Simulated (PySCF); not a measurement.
B3LYP has the VWN-RPA correlation part, as in Gaussian. 

Level of theory: B3LYP-D3(BJ)/def2-TZVP in PySCF.

```python
import json, numpy as np
from pyscf import gto, dft
from fastk import lowrank_exchange
atoms = """
C     -0.640224    -1.287657     0.732576
C     -1.210810     0.086491     0.368950
Si    -0.050993     1.148676    -0.668001
Si     2.078975     0.789965    -0.767139
H     -1.364131    -1.876616     1.298670
H      0.260216    -1.190911     1.341436
H     -0.372439    -1.856073    -0.159815
H     -1.470637     0.647689     1.271449
H     -2.144652    -0.024621    -0.191958
H     -0.531518     2.541711    -0.832628
H      2.569101    -0.604966    -0.703261
H      2.877112     1.626315    -1.690279
"""
def scf(charge, spin, dm0=None):
    mol = gto.M(atom=atoms, basis='def2-tzvp', ecp={}, charge=charge, spin=spin, verbose=4, max_memory=1680)
    mf = dft.KS(mol, xc='b3lyp').density_fit(auxbasis="def2-universal-jkfit")
    mf.disp = 'd3bj'
    mf.grids.level = 3
    mf.conv_tol = 1e-8
    mf.max_cycle = 60
    mf.kernel(dm0)
    if not mf.converged:
        mf = mf.newton().run(mf.mo_coeff, mf.mo_occ).undo_soscf()
    return mf
mf = scf(0, 0)
lowrank_exchange(mf)  # same exchange matrices as the stock routine, built faster for response steps
e, occ = np.ravel(mf.mo_energy), np.ravel(mf.mo_occ)
ev = 27.211386245988
occupied, empty = np.sort(e[occ > 0]) * ev, np.sort(e[occ == 0]) * ev
print("highest occupied levels (eV):", np.round(occupied[-6:], 3))
print("lowest empty levels (eV):", np.round(empty[:6], 3))
res = dict(converged=bool(mf.converged), energy=mf.e_tot, dispersion=float(mf.get_dispersion()) if mf.do_disp() else 0.0, nlc=bool(mf.do_nlc()), nao=mf.mol.nao, cycles=mf.cycles,
           occupied=occupied[-8:].tolist(), empty=empty[:8].tolist(), dipole=mf.dip_moment().tolist(), s2=float(mf.spin_square()[0]),
           mulliken=mf.mulliken_pop(verbose=3)[1].tolist(), meta_lowdin=mf.mulliken_meta(verbose=3)[1].tolist())
mf.grids = dft.gen_grid.Grids(mf.mol).set(level=1).build()  # coarser grid for the response steps
res["stable_to_uks"] = bool(mf.stability(internal=False, external=True, return_status=True)[3])
json.dump(res, open("result.json", "w"))
```

Output (fastk is a local helper that only speeds up exchange builds; the second block of atomic charges is the meta-Löwdin one):

```
nuclear repulsion = 199.401521229904
number of shells = 80
number of NR pGTOs = 282
number of NR cGTOs = 184
basis = def2-tzvp
ecp = {}

******** <class 'pyscf.df.df_jk.DFRKS'> ********
method = DFRKS
initial guess = minao
damping factor = 0
level_shift factor = 0
DIIS = <class 'pyscf.scf.diis.CDIIS'>
diis_start_cycle = 1
diis_space = 8
diis_damp = 0
SCF conv_tol = 1e-08
SCF conv_tol_grad = None
SCF max_cycles = 60
direct_scf = False
XC library pyscf.dft.libxc version 7.1.2
    S. Lehtola, C. Steigemann, M. J. T. Oliveira, and M. A. L. Marques,  SoftwareX 7, 1–5 (2018)
XC functionals = b3lyp
    P. J. Stephens, F. J. Devlin, C. F. Chabalowski, and M. J. Frisch,  J. Phys. Chem. 98, 11623 (1994)
radial grids:
    Treutler-Ahlrichs [JCP 102, 346 (1995); DOI:10.1063/1.469408] (M4) radial grids

becke partition: Becke, JCP 88, 2547 (1988); DOI:10.1063/1.454033
grids dens level: 3
symmetrized grids: False
small_rho_cutoff = 0
Initial guess from minao.
tot grids = 145064
******** <class 'pyscf.df.df.DF'> ********
auxbasis = def2-universal-jkfit
Calc dispersion correction with DFTD3.
Parameters: xc=b3lyp, version=d3bj, atm=False
init E= -660.063085847506
  HOMO = -0.209819868093835  LUMO = -0.0997072089161186  gap/eV = 2.99632
cycle= 1 E= -660.03048064431  delta_E= 0.0326  |g|= 0.38  |ddm|= 2.43
  HOMO = -0.195853831794629  LUMO = -0.0633018625412234  gap/eV = 3.60692
cycle= 2 E= -660.00613506326  delta_E= 0.0243  |g|= 0.479  |ddm|= 0.596
  HOMO = -0.202778146148045  LUMO = -0.0679468176327411  gap/eV = 3.66895
cycle= 3 E= -660.066242780517  delta_E= -0.0601  |g|= 0.0468  |ddm|= 0.362
  HOMO = -0.205899109121425  LUMO = -0.0695830289454449  gap/eV = 3.70935
cycle= 4 E= -660.066747581953  delta_E= -0.000505  |g|= 0.0213  |ddm|= 0.0585
  HOMO = -0.20532793174419  LUMO = -0.0695363943899494  gap/eV = 3.69508
cycle= 5 E= -660.066865122951  delta_E= -0.000118  |g|= 0.0108  |ddm|= 0.0316
  HOMO = -0.205193092783233  LUMO = -0.0693312212039352  gap/eV = 3.69699
cycle= 6 E= -660.066907851456  delta_E= -4.27e-05  |g|= 0.003  |ddm|= 0.0151
  HOMO = -0.205238848453231  LUMO = -0.0693684709624094  gap/eV = 3.69722
cycle= 7 E= -660.066911722828  delta_E= -3.87e-06  |g|= 0.000459  |ddm|= 0.00375
  HOMO = -0.20524605362019  LUMO = -0.0693672666248126  gap/eV = 3.69745
cycle= 8 E= -660.066911779095  delta_E= -5.63e-08  |g|= 0.000119  |ddm|= 0.000455
  HOMO = -0.205240603577671  LUMO = -0.0693619308394027  gap/eV = 3.69745
cycle= 9 E= -660.066911783312  delta_E= -4.22e-09  |g|= 1.46e-05  |ddm|= 0.000122
  HOMO = -0.205241092591347  LUMO = -0.0693625719378375  gap/eV = 3.69744
Extra cycle  E= -660.066911783287  delta_E= 2.47e-11  |g|= 1.59e-05  |ddm|= 3.23e-05
converged SCF energy = -660.066911783287
highest occupied levels (eV): [-10.514  -9.928  -9.693  -8.935  -8.364  -5.585]
lowest empty levels (eV): [-1.887 -0.147  0.476  1.048  1.354  1.772]
Calc dispersion correction with DFTD3.
Parameters: xc=b3lyp, version=d3bj, atm=False
Dipole moment(X, Y, Z, Debye): -1.25124, -0.52285,  0.62194
 ** Mulliken atomic charges  **
charge of    0C =     -0.33967
charge of    1C =     -0.27321
charge of    2Si =      0.13076
charge of    3Si =     -0.03281
charge of    4H =      0.11556
charge of    5H =      0.12122
charge of    6H =      0.11969
charge of    7H =      0.11989
charge of    8H =      0.11366
charge of    9H =     -0.02717
charge of   10H =     -0.02416
charge of   11H =     -0.02377
 ** Mulliken atomic charges  **
charge of    0C =     -0.31960
charge of    1C =     -0.40537
charge of    2Si =      0.29881
charge of    3Si =      0.03246
charge of    4H =      0.11283
charge of    5H =      0.11191
charge of    6H =      0.11127
charge of    7H =      0.12362
charge of    8H =      0.12192
charge of    9H =     -0.07125
charge of   10H =     -0.06074
charge of   11H =     -0.05587
tot grids = 42960
rhf_real2complex: lowest eigs of H = [0.09732226 0.1529706  0.17939894]
<class 'pyscf.df.df_jk.DFRKS'> wavefunction is stable in the real -> complex stability analysis
rhf_external: lowest eigs of H = [0.02683409 0.12815562 0.13875942]
<class 'pyscf.df.df_jk.DFRKS'> wavefunction is stable in the RHF/RKS -> UHF/UKS stability analysis
```

Cost: around 70 core-seconds (rough).
